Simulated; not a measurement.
The same path of FH + GaH3 (6 atoms, charge 0, multiplicity 1) was run twice with different band settings. Lost on the way: Ga1–H2, F5–H6. Made: Ga1–F5, H2–H6.

Computed with RKS B3LYP-D4/def2-SVP.

Relaxed end points:

```xyz
6
Properties=species:S:1:pos:R:3
Ga 0.003 0.142 0.040
H 0.003 0.550 1.577
H 1.371 0.133 -0.733
H -1.373 0.064 -0.715
F 0.062 -2.006 0.837
H 0.062 -1.795 1.746
```

```xyz
6
Properties=species:S:1:pos:R:3
Ga 0.016 -0.479 -0.400
H 0.015 0.136 2.174
H 1.426 0.158 -0.613
H -1.426 0.088 -0.590
F 0.062 -2.190 0.050
H 0.035 -0.625 2.131
```

Common settings: movable images 9; climbing image yes; spring 5.0 eV/Å²; start path through a guess of the saddle point; force threshold 0.05 eV/Å; iteration limit 60; end points relaxed.

| run | optimiser | largest step |
| --- | --- | --- |
| 1 | quadratic models (default) | default |
| 2 | lbfgs | 0.5 Å |

Q: What does each run give, and how far can it be trusted?

A: Run 1: converged after 9 iterations, highest image 0.334 eV above the first end. A vibrational analysis at the climbing image gives one clearly imaginary mode, 1001i cm⁻¹: a first-order saddle point.
Run 2: converged after 47 iterations, highest image 0.334 eV above the first end. Another band between the same ends (9 images) ends at a top of the same energy, where a vibrational analysis finds 1 clearly imaginary mode.
The orbitals stay closed-shell, which can raise the energy where a bond breaks towards radicals; this wasn't checked here.

Wall times: B3LYP-D4/def2-SVP relaxation (2 runs, 6 atoms), 14 to 23 s each; B3LYP-D4/def2-SVP vibrational analysis, 45 s; B3LYP-D4/def2-SVP path search (2 runs, 6 atoms), 2.6 to 12 min each. They ran on one thread of Arm Neoverse V1. Launch command: `dft run input.yaml --threads 1 --pin off --max-ram 2048MiB --backend cpu --events-out ev --progress --plain --runs-dir out`. Each time covers all that its run computed. The hosts were shared, and the program was a development build.
